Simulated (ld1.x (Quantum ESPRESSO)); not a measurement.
# PBE ultrasoft dataset for La (Z = 57), fully relativistic all-electron reference.

ld1.x (Quantum ESPRESSO) 7.5 was run on this input:

```
&input
   title='La', zed=57., rel=2, dft='PBE', iswitch=3,
   config='[Xe] 4f0 5d1 6s0 6p0', rel_dist='average',
   nld=7, rlderiv=3.80, eminld=-5.0, emaxld=5.0, deld=0.02
 /
 &inputp
   pseudotype=3, tm=.true., lloc=-2, rcloc=3.30,
   nlcc=.true., new_core_ps=.true.,
   file_pseudopw='La.UPF', file_wfcaegen='ae.wfc', file_wfcncgen='nc.wfc', file_beta='beta', file_chi='chi', file_wfcusgen='us.wfc'
 /
8
6S  1  0   0.00   0.00  2.75  3.50  0.0
6S  1  0   0.00   1.35  2.75  3.50  0.0
5P  2  1   6.00   0.00  2.55  3.15  0.0
6P  3  1   0.00   0.00  2.55  3.15  0.0
5D  3  2   1.00   0.00  1.90  2.60  0.0
5D  3  2   0.00   3.55  1.90  2.60  0.0
4F  4  3   0.00   0.00  0.70  0.85  0.0
4F  4  3   0.00  -0.35  0.70  0.85  0.0
 &test
   configts(1)='4f0 5p6 5d1 6s0 6p0'
 /
```

Command:

```bash
ld1.x < La.in > La.out
```

Resulting log (shortened: banner, matrices, multipoles, cross overlaps and the repeated all-electron block are left out):

```
Program LD1 v.7.5
     --------------------------- All-electron run ----------------------------

     La
     dirac relativistic calculation

     atomic number is 57.00
     dft =PBE   lsd =0 sic =0 latt =0  beta=0.20 tr2=1.0E-14
     Exchange-correlation= PBE
                           (   1   4   3   4   0   0   0)
     mesh =1253 r(mesh) = 100.17801 a.u. xmin = -7.00 dx = 0.01250
     1 Ry =  13.60569312 eV, c = 137.03599908

     n l j   nl                  e(Ry)          e(Ha)          e(eV)
     Spin orbit split results
     1 0 0.5 1S 1( 2.00)     -2846.7927     -1423.3964    -38732.5880
     2 0 0.5 2S 1( 2.00)      -453.7828      -226.8914     -6174.0295
     2 1 0.5 2P 1( 2.00)      -427.9959      -213.9979     -5823.1805
     2 1 1.5 2P 1( 4.00)      -397.6310      -198.8155     -5410.0451
     3 0 0.5 3S 1( 2.00)       -97.7974       -48.8987     -1330.6012
     3 1 0.5 3P 1( 2.00)       -86.9310       -43.4655     -1182.7571
     3 1 1.5 3P 1( 4.00)       -81.0128       -40.5064     -1102.2357
     4 0 0.5 4S 1( 2.00)       -20.4967       -10.2483      -278.8718
     4 1 0.5 4P 1( 2.00)       -16.4987        -8.2494      -224.4767
     4 1 1.5 4P 1( 4.00)       -15.2397        -7.6198      -207.3464
     3 2 1.5 3D 1( 4.00)       -61.9900       -30.9950      -843.4165
     3 2 2.5 3D 1( 6.00)       -60.7239       -30.3620      -826.1914
     5 0 0.5 5S 1( 2.00)        -3.7829        -1.8915       -51.4691
     5 1 0.5 5P 1( 2.00)        -2.6949        -1.3475       -36.6664
     5 1 1.5 5P 1( 4.00)        -2.5083        -1.2542       -34.1278
     4 2 1.5 4D 1( 4.00)        -8.6877        -4.3438      -118.2015
     4 2 2.5 4D 1( 6.00)        -8.4690        -4.2345      -115.2269
     4 3 2.5 4F 1( 0.00)        -1.2584        -0.6292       -17.1213
     4 3 3.5 4F 1( 0.00)        -1.2378        -0.6189       -16.8413
     5 2 1.5 5D 1( 0.40)        -1.0904        -0.5452       -14.8355
     5 2 2.5 5D 1( 0.60)        -1.0725        -0.5363       -14.5924
     6 0 0.5 6S 1( 0.00)        -0.9935        -0.4967       -13.5167
     6 1 0.5 6P 1( 0.00)        -0.7507        -0.3753       -10.2138
     6 1 1.5 6P 1( 0.00)        -0.7223        -0.3611        -9.8271
     Averaged results
     1 0     1S 1( 2.00)     -2846.7927     -1423.3964    -38732.5880
     2 0     2S 1( 2.00)      -453.7828      -226.8914     -6174.0295
     2 1     2P 1( 6.00)      -407.7526      -203.8763     -5547.7569
     3 0     3S 1( 2.00)       -97.7974       -48.8987     -1330.6012
     3 1     3P 1( 6.00)       -82.9856       -41.4928     -1129.0762
     4 0     4S 1( 2.00)       -20.4967       -10.2483      -278.8718
     4 1     4P 1( 6.00)       -15.6594        -7.8297      -213.0565
     3 2     3D 1(10.00)       -61.2304       -30.6152      -833.0814
     5 0     5S 1( 2.00)        -3.7829        -1.8915       -51.4691
     5 1     5P 1( 6.00)        -2.5705        -1.2853       -34.9740
     4 2     4D 1(10.00)        -8.5565        -4.2782      -116.4167
     4 3     4F 1( 0.00)        -1.2466        -0.6233       -16.9613
     5 2     5D 1( 1.00)        -1.0797        -0.5398       -14.6896
     6 0     6S 1( 0.00)        -0.9935        -0.4967       -13.5167
     6 1     6P 1( 0.00)        -0.7318        -0.3659        -9.9560

     final scf error:  9.2E-15 reached in  21 iterations

     Etot =  -16993.783834 Ry,   -8496.891917 Ha, -231212.207846 eV

     Ekin =   18187.557799 Ry,    9093.778899 Ha,  247454.330065 eV
     Encl =  -41294.425458 Ry,  -20647.212729 Ha, -561839.280478 eV
     Eh   =    6520.275773 Ry,    3260.137886 Ha,   88712.871243 eV
     Exc  =    -407.191947 Ry,    -203.595974 Ha,   -5540.128677 eV

     normalization and overlap integrals

     s(1S/1S) =  1.000000  <r> =   0.0251  <r2> =    0.0009  r(max) =   0.0161
     s(2S/2S) =  1.000000  <r> =   0.1070  <r2> =    0.0136  r(max) =   0.0914
     s(2P/2P) =  1.000000  <r> =   0.0899  <r2> =    0.0100  r(max) =   0.0694
     s(2P/2P) =  1.000000  <r> =   0.0960  <r2> =    0.0112  r(max) =   0.0748
     s(3S/3S) =  1.000000  <r> =   0.2848  <r2> =    0.0928  r(max) =   0.2610
     s(3P/3P) =  1.000000  <r> =   0.2747  <r2> =    0.0877  r(max) =   0.2483
     s(3P/3P) =  1.000000  <r> =   0.2867  <r2> =    0.0953  r(max) =   0.2578
     s(4S/4S) =  1.000000  <r> =   0.6541  <r2> =    0.4828  r(max) =   0.6108
     s(4P/4P) =  1.000000  <r> =   0.6746  <r2> =    0.5175  r(max) =   0.6184
     s(4P/4P) =  1.000000  <r> =   0.7015  <r2> =    0.5594  r(max) =   0.6421
     s(3D/3D) =  1.000000  <r> =   0.2577  <r2> =    0.0785  r(max) =   0.2085
     s(3D/3D) =  1.000000  <r> =   0.2615  <r2> =    0.0806  r(max) =   0.2111
     s(5S/5S) =  1.000000  <r> =   1.5544  <r2> =    2.7108  r(max) =   1.4112
     s(5P/5P) =  1.000000  <r> =   1.7376  <r2> =    3.4091  r(max) =   1.5403
     s(5P/5P) =  1.000000  <r> =   1.8130  <r2> =    3.7108  r(max) =   1.5991
     s(4D/4D) =  1.000000  <r> =   0.7619  <r2> =    0.6733  r(max) =   0.6666
     s(4D/4D) =  1.000000  <r> =   0.7715  <r2> =    0.6902  r(max) =   0.6750
     s(4F/4F) =  1.000000  <r> =   1.1470  <r2> =    1.7226  r(max) =   0.7367
     s(4F/4F) =  1.000000  <r> =   1.1579  <r2> =    1.7577  r(max) =   0.7460
     s(5D/5D) =  1.000000  <r> =   2.5691  <r2> =    7.6187  r(max) =   2.1053
     s(5D/5D) =  1.000000  <r> =   2.6045  <r2> =    7.8283  r(max) =   2.1318
     s(6S/6S) =  1.000000  <r> =   3.7602  <r2> =   15.7537  r(max) =   3.4279
     s(6P/6P) =  1.000000  <r> =   4.3975  <r2> =   21.5577  r(max) =   4.0328
     s(6P/6P) =  1.000000  <r> =   4.5425  <r2> =   22.9888  r(max) =   4.1869

     ------------------------ End of All-electron run ------------------------

     --------------------- Generating US pseudopotential ---------------------

      Generating local potential from pseudized AE potential:
      Matching radius rcloc =   3.3000
      Enforcing V''(0)=0 (lloc=-2)

      Local pseudo, rcloc= 3.261 Estimated cut-off energy=     2.94 Ry

      Computing core charge for nlcc:

       r > 1.23 : true rho core
      Core charge pseudized with two Bessel functions
      Integrated core pseudo-charge :  17.35

     Fully relativistic calculation: |psi|^2

     Wfc 6S LC norm =  0.99996049 SC norm =  0.00003785 missing  0.00000166

     Wfc 5P LC norm =  0.99983970 SC norm =  0.00016029 missing  0.00000002

     Wfc 5P LC norm =  0.99985186 SC norm =  0.00014808 missing  0.00000006

     Wfc 6P LC norm =  0.99997038 SC norm =  0.00002936 missing  0.00000026

     Wfc 6P LC norm =  0.99997189 SC norm =  0.00002508 missing  0.00000303

     Wfc 5D LC norm =  0.99992535 SC norm =  0.00007459 missing  0.00000006

     Wfc 5D LC norm =  0.99992728 SC norm =  0.00007155 missing  0.00000117

     Wfc 4F LC norm =  0.99968873 SC norm =  0.00031127 missing  0.00000000

     Wfc 4F LC norm =  0.99969307 SC norm =  0.00030687 missing  0.00000006

      Wfc   6S  rcut= 2.737  Using Troullier-Martins method
      Wfc-us  6S rcutus= 3.515  Estimated cut-off energy=    10.03 Ry

      Wfc   6S  rcut= 2.737  Using Troullier-Martins method
      Wfc-us  6S rcutus= 3.515  Estimated cut-off energy=     7.72 Ry

      Wfc   5P  rcut= 2.539  Using Troullier-Martins method
      Wfc-us  5P rcutus= 3.180  Estimated cut-off energy=     8.76 Ry

      Wfc   5P  rcut= 2.539  Using Troullier-Martins method
      Wfc-us  5P rcutus= 3.180  Estimated cut-off energy=     8.68 Ry

      Wfc   6P  rcut= 2.539  Using Troullier-Martins method
      Wfc-us  6P rcutus= 3.180  Estimated cut-off energy=    16.51 Ry

      Wfc   6P  rcut= 2.539  Using Troullier-Martins method
      Wfc-us  6P rcutus= 3.180  Estimated cut-off energy=    16.36 Ry

      Wfc   5D  rcut= 1.881  Using Troullier-Martins method
      Wfc-us  5D rcutus= 2.604  Estimated cut-off energy=    16.83 Ry

      Wfc   5D  rcut= 1.881  Using Troullier-Martins method
      Wfc-us  5D rcutus= 2.604  Estimated cut-off energy=    16.80 Ry

      Wfc   5D  rcut= 1.881  Using Troullier-Martins method
      Wfc-us  5D rcutus= 2.604  Estimated cut-off energy=    15.83 Ry

      Wfc   5D  rcut= 1.881  Using Troullier-Martins method
      Wfc-us  5D rcutus= 2.604  Estimated cut-off energy=    15.69 Ry

      Wfc   4F  rcut= 0.692  Using Troullier-Martins method
      Wfc-us  4F rcutus= 0.845  Estimated cut-off energy=   214.47 Ry

      Wfc   4F  rcut= 0.692  Using Troullier-Martins method
      Wfc-us  4F rcutus= 0.845  Estimated cut-off energy=   214.39 Ry

      Wfc   4F  rcut= 0.692  Using Troullier-Martins method
      Wfc-us  4F rcutus= 0.845  Estimated cut-off energy=   216.91 Ry

      Wfc   4F  rcut= 0.692  Using Troullier-Martins method
      Wfc-us  4F rcutus= 0.845  Estimated cut-off energy=   216.75 Ry

     ------------------- End of pseudopotential generation -------------------

     Computing logarithmic derivative in   3.81225

       Warning: n=1, l=0 expected 0 nodes, found 1
       Setting wfc to zero for this iteration
       (This warning will only be printed once per wavefunction)

       Zero norm: self consistency problem; state:  7 (l=  0, j=0.5)
     Computing logarithmic derivative in   3.81225
     Computing the partial wave expansion
     R is outside the sphere for l=    0 j= 0.50
     R is outside the sphere for l=    0 j= 0.50
     R is outside the sphere for l=    1 j= 0.50
     R is outside the sphere for l=    1 j= 0.50
     R is outside the sphere for l=    1 j= 1.50
     R is outside the sphere for l=    1 j= 1.50
     R is outside the sphere for l=    2 j= 1.50
     R is outside the sphere for l=    2 j= 1.50
     R is outside the sphere for l=    2 j= 2.50
     R is outside the sphere for l=    2 j= 2.50
     R is outside the sphere for l=    3 j= 2.50
     R is outside the sphere for l=    3 j= 2.50
     R is outside the sphere for l=    3 j= 3.50
     R is outside the sphere for l=    3 j= 3.50

     ---------------------- Testing the pseudopotential ----------------------

     La
     dirac relativistic calculation

     atomic number is 57.00   valence charge is  9.00
     dft =PBE   lsd =0 sic =0 latt =0  beta=0.20 tr2=1.0E-14
     mesh =1253 r(mesh) = 100.17801 xmin = -7.00 dx = 0.01250

     n l  j  nl             e AE (Ry)       e PS (Ry)    De AE-PS (Ry)
     4 3 2.5 4F   1( 0.00)       -1.25839       -1.25839        0.00000
     4 3 3.5 4F   1( 0.00)       -1.23781       -1.23781        0.00000
     2 1 0.5 5P   1( 2.00)       -2.69493       -2.69493       -0.00000
     2 1 1.5 5P   1( 4.00)       -2.50834       -2.50834       -0.00000
     3 2 1.5 5D   1( 0.40)       -1.09039       -1.09039       -0.00000
     3 2 2.5 5D   1( 0.60)       -1.07252       -1.07252        0.00000
     1 0 0.5 6S   1( 0.00)       -0.99346       -0.99346        0.00000
     3 1 0.5 6P   1( 0.00)       -0.75070       -0.64787       -0.10283  !
     3 1 1.5 6P   1( 0.00)       -0.72228       -0.63655       -0.08573  !

     eps = 9.8E-18  iter =  3

     Etot =  -16993.783834 Ry,   -8496.891917 Ha, -231212.207846 eV
     Etotps =   -76.369121 Ry,     -38.184560 Ha,   -1039.054819 eV

     Ekin =       8.538937 Ry,       4.269469 Ha,     116.178157 eV
     Encl =     -56.555444 Ry,     -28.277722 Ha,    -769.476020 eV
     Ehrt =      23.319797 Ry,      11.659899 Ha,     317.282007 eV
     Ecxc =     -45.071204 Ry,     -22.535602 Ha,    -613.224965 eV
     (Ecc =     -37.511810 Ry,     -18.755905 Ha,    -510.374173 eV)
     Epseu=      -6.601207 Ry,      -3.300604 Ha,     -89.813998 eV

     ---------------------- End of pseudopotential test ----------------------
```

Generation and configuration tests took about 5.9 s on one core of a shared server CPU.

Transferability test of the new file with ld1.x, input:

```
&input
   title='La', zed=57., rel=2, dft='PBE', iswitch=2,
   config='[Xe] 4f0 5d1 6s0 6p0', rel_dist='average'
 /
 &test
   file_pseudo='La.UPF', nconf=8,
   configts(1)='4f0 5p6 5d1 6s0 6p0',
   configts(2)='4f0 5p6 5d1 6s2 6p0',
   configts(3)='4f0 5p6 5d1 6s1 6p0',
   configts(4)='4f0 5p6 5d0 6s0 6p0',
   configts(5)='4f0 5p6 5d1 6s1 6p1',
   configts(6)='4f0 5p6 5d2 6s0 6p0',
   configts(7)='4f0 5p6 5d1 6s0 6p1',
   configts(8)='4f1 5p6 5d0 6s2 6p0'
 /
```

```bash
ld1.x < La.test.in > La.test.out
```

Pseudopotential blocks of its output, shortened (energy terms left out; the distinct warnings before each block abridged to one line each):

```
     Warning: n=1, l=0 expected 0 nodes, found 1
     ---------------------- Testing the pseudopotential ----------------------

     n l  j  nl             e AE (Ry)       e PS (Ry)    De AE-PS (Ry)
     4 3 2.5 4F   1( 0.00)       -1.25839       -1.25839        0.00000
     4 3 3.5 4F   1( 0.00)       -1.23781       -1.23781        0.00000
     2 1 0.5 5P   1( 2.00)       -2.69493       -2.69493       -0.00000
     2 1 1.5 5P   1( 4.00)       -2.50834       -2.50834       -0.00000
     3 2 1.5 5D   1( 0.40)       -1.09039       -1.09039       -0.00000
     3 2 2.5 5D   1( 0.60)       -1.07252       -1.07252        0.00000
     1 0 0.5 6S   1( 0.00)       -0.99346       -0.99346        0.00000
     3 1 0.5 6P   1( 0.00)       -0.75070       -0.64787       -0.10283  !
     3 1 1.5 6P   1( 0.00)       -0.72228       -0.63655       -0.08573  !

     eps = 9.8E-18  iter =  3

     Etot =  -16993.783834 Ry,   -8496.891917 Ha, -231212.207847 eV
     Etotps =   -76.369121 Ry,     -38.184560 Ha,   -1039.054819 eV

     ---------------------- End of pseudopotential test ----------------------

          BEWARE! Errors in PS-KS equations
     Warning: n=2, l=1 expected 0 nodes, found 1
     Warning: n=3, l=1 expected 1 nodes, found 0
     Warning: n=3, l=2 expected 0 nodes, found 1
     ---------------------- Testing the pseudopotential ----------------------

     n l  j  nl             e AE (Ry)       e PS (Ry)    De AE-PS (Ry)
     4 3 2.5 4F   1( 0.00)       -0.33085       -0.33085        0.00000
     4 3 3.5 4F   1( 0.00)       -0.31060       -0.31060        0.00000
     2 1 0.5 5P   1( 2.00)       -1.77384       -3.45660        1.68276  !
     2 1 1.5 5P   1( 4.00)       -1.58955       -3.25992        1.67037  !
     3 2 1.5 5D   1( 0.40)       -0.23531       -0.30798        0.07267  !
     3 2 2.5 5D   1( 0.60)       -0.22151       -0.29005        0.06854  !
     1 0 0.5 6S   1( 2.00)       -0.27041       -0.27041        0.00000
     3 1 0.5 6P   1( 0.00)       -0.10822       -0.12289        0.01467  !
     3 1 1.5 6P   1( 0.00)       -0.09567       -0.09567        0.00000

     eps = 1.4E-15  iter = 24

     Etot =  -16995.022439 Ry,   -8497.511219 Ha, -231229.059917 eV
     Etotps =   -75.806497 Ry,     -37.903249 Ha,   -1031.399941 eV
     dEtot_ae =      -1.238604 Ry
     dEtot_ps =       0.562623 Ry,   Delta E=      -1.801228 Ry

     ---------------------- End of pseudopotential test ----------------------

          BEWARE! Errors in PS-KS equations
     ---------------------- Testing the pseudopotential ----------------------

     n l  j  nl             e AE (Ry)       e PS (Ry)    De AE-PS (Ry)
     4 3 2.5 4F   1( 0.00)       -0.75857       -0.75857        0.00000
     4 3 3.5 4F   1( 0.00)       -0.73820       -0.73820        0.00000
     2 1 0.5 5P   1( 2.00)       -2.20036       -2.69493        0.49457  !
     2 1 1.5 5P   1( 4.00)       -2.01550       -2.50834        0.49284  !
     3 2 1.5 5D   1( 0.40)       -0.63450       -1.09039        0.45589  !
     3 2 2.5 5D   1( 0.60)       -0.61876       -1.07252        0.45376  !
     1 0 0.5 6S   1( 1.00)       -0.61307       -0.61307        0.00000
     3 1 0.5 6P   1( 0.00)       -0.41091       -0.30123       -0.10968  !
     3 1 1.5 6P   1( 0.00)       -0.39083       -0.29878       -0.09205  !

     eps = 4.3E-15  iter = 20

     Etot =  -16994.583975 Ry,   -8497.291988 Ha, -231223.094319 eV
     Etotps =   -76.982186 Ry,     -38.491093 Ha,   -1047.396004 eV
     dEtot_ae =      -0.800141 Ry
     dEtot_ps =      -0.613066 Ry,   Delta E=      -0.187075 Ry

     ---------------------- End of pseudopotential test ----------------------

          ---------------------- Testing the pseudopotential ----------------------

     n l  j  nl             e AE (Ry)       e PS (Ry)    De AE-PS (Ry)
     4 3 2.5 4F   1( 0.00)       -2.01821       -2.07539        0.05718  !
     4 3 3.5 4F   1( 0.00)       -1.99701       -2.05392        0.05692  !
     2 1 0.5 5P   1( 2.00)       -3.42193       -3.45660        0.03466  !
     2 1 1.5 5P   1( 4.00)       -3.22753       -3.25992        0.03239  !
     3 2 1.5 5D   1( 0.00)       -1.72843       -1.74829        0.01987  !
     3 2 2.5 5D   1( 0.00)       -1.70671       -1.72615        0.01943  !
     1 0 0.5 6S   1( 0.00)       -1.49281       -1.49281        0.00000
     3 1 0.5 6P   1( 0.00)       -1.19405       -1.02072       -0.17333  !
     3 1 1.5 6P   1( 0.00)       -1.15325       -1.01376       -0.13949  !

     eps = 5.4E-15  iter = 12

     Etot =  -16992.391889 Ry,   -8496.195945 Ha, -231193.269472 eV
     Etotps =   -74.968459 Ry,     -37.484229 Ha,   -1019.997840 eV
     dEtot_ae =       1.391945 Ry
     dEtot_ps =       1.400662 Ry,   Delta E=      -0.008717 Ry

     ---------------------- End of pseudopotential test ----------------------

          BEWARE! Errors in PS-KS equations
     ---------------------- Testing the pseudopotential ----------------------

     n l  j  nl             e AE (Ry)       e PS (Ry)    De AE-PS (Ry)
     4 3 2.5 4F   1( 0.00)       -0.41146       -0.41146        0.00000
     4 3 3.5 4F   1( 0.00)       -0.39113       -0.39113        0.00000
     2 1 0.5 5P   1( 2.00)       -1.85394       -2.47762        0.62368  !
     2 1 1.5 5P   1( 4.00)       -1.66910       -2.29125        0.62214  !
     3 2 1.5 5D   1( 0.40)       -0.29942       -0.87719        0.57777  !
     3 2 2.5 5D   1( 0.60)       -0.28474       -0.85956        0.57481  !
     1 0 0.5 6S   1( 1.00)       -0.31446       -0.31446        0.00000
     3 1 0.5 6P   1( 0.33)       -0.14581       -0.22746        0.08165  !
     3 1 1.5 6P   1( 0.67)       -0.13223       -0.22494        0.09271  !

     eps = 8.4E-15  iter = 38

     Etot =  -16994.848258 Ry,   -8497.424129 Ha, -231226.690074 eV
     Etotps =   -76.969987 Ry,     -38.484993 Ha,   -1047.230022 eV
     dEtot_ae =      -1.064424 Ry
     dEtot_ps =      -0.600866 Ry,   Delta E=      -0.463558 Ry

     ---------------------- End of pseudopotential test ----------------------

          ---------------------- Testing the pseudopotential ----------------------

     n l  j  nl             e AE (Ry)       e PS (Ry)    De AE-PS (Ry)
     4 3 2.5 4F   1( 0.00)       -0.60725       -0.57688       -0.03037  !
     4 3 3.5 4F   1( 0.00)       -0.58718       -0.55706       -0.03012  !
     2 1 0.5 5P   1( 2.00)       -2.05990       -2.04236       -0.01755  !
     2 1 1.5 5P   1( 4.00)       -1.87873       -1.86248       -0.01625  !
     3 2 1.5 5D   1( 0.80)       -0.53532       -0.52942       -0.00590  !
     3 2 2.5 5D   1( 1.20)       -0.52118       -0.51560       -0.00558  !
     1 0 0.5 6S   1( 0.00)       -0.54895       -0.54895        0.00000
     3 1 0.5 6P   1( 0.00)       -0.36117       -0.30994       -0.05123  !
     3 1 1.5 6P   1( 0.00)       -0.34363       -0.30239       -0.04124  !

     eps = 8.6E-15  iter =  9

     Etot =  -16994.578677 Ry,   -8497.289339 Ha, -231223.022239 eV
     Etotps =   -77.159954 Ry,     -38.579977 Ha,   -1049.814657 eV
     dEtot_ae =      -0.794843 Ry
     dEtot_ps =      -0.790834 Ry,   Delta E=      -0.004010 Ry

     ---------------------- End of pseudopotential test ----------------------

          ---------------------- Testing the pseudopotential ----------------------

     n l  j  nl             e AE (Ry)       e PS (Ry)    De AE-PS (Ry)
     4 3 2.5 4F   1( 0.00)       -0.83548       -0.89115        0.05567  !
     4 3 3.5 4F   1( 0.00)       -0.81502       -0.87061        0.05559  !
     2 1 0.5 5P   1( 2.00)       -2.27588       -2.32791        0.05203  !
     2 1 1.5 5P   1( 4.00)       -2.09020       -2.14150        0.05130  !
     3 2 1.5 5D   1( 0.40)       -0.69433       -0.73477        0.04044  !
     3 2 2.5 5D   1( 0.60)       -0.67790       -0.71780        0.03990  !
     1 0 0.5 6S   1( 0.00)       -0.65511       -0.65511        0.00000
     3 1 0.5 6P   1( 0.33)       -0.45112       -0.40709       -0.04403  !
     3 1 1.5 6P   1( 0.67)       -0.43084       -0.39897       -0.03187  !

     eps = 4.3E-15  iter = 21

     Etot =  -16994.367318 Ry,   -8497.183659 Ha, -231220.146550 eV
     Etotps =   -76.893476 Ry,     -38.446738 Ha,   -1046.189034 eV
     dEtot_ae =      -0.583484 Ry
     dEtot_ps =      -0.524355 Ry,   Delta E=      -0.059129 Ry

     ---------------------- End of pseudopotential test ----------------------

          BEWARE! Errors in PS-KS equations
     ---------------------- Testing the pseudopotential ----------------------

     n l  j  nl             e AE (Ry)       e PS (Ry)    De AE-PS (Ry)
     4 3 2.5 4F   1( 0.43)       -0.01792       -0.00538       -0.01255  !
     4 3 3.5 4F   1( 0.57)       -0.00181       -0.00054       -0.00127
     2 1 0.5 5P   1( 2.00)       -1.60997       -2.16929        0.55932  !
     2 1 1.5 5P   1( 4.00)       -1.43894       -1.99434        0.55540  !
     3 2 1.5 5D   1( 0.00)       -0.18088       -0.18088        0.00000
     3 2 2.5 5D   1( 0.00)       -0.17026       -0.17026        0.00000
     1 0 0.5 6S   1( 2.00)       -0.25973       -0.69834        0.43861  !
     3 1 0.5 6P   1( 0.00)       -0.11082       -0.11926        0.00845  !
     3 1 1.5 6P   1( 0.00)       -0.09965       -0.11703        0.01738  !

     eps = 7.2E-15  iter = 37

     Etot =  -16997.870293 Ry,   -8498.935146 Ha, -231267.806950 eV
     Etotps =   -77.357024 Ry,     -38.678512 Ha,   -1052.495930 eV
     dEtot_ae =      -4.086459 Ry
     dEtot_ps =      -0.987903 Ry,   Delta E=      -3.098555 Ry

     ---------------------- End of pseudopotential test ----------------------
```
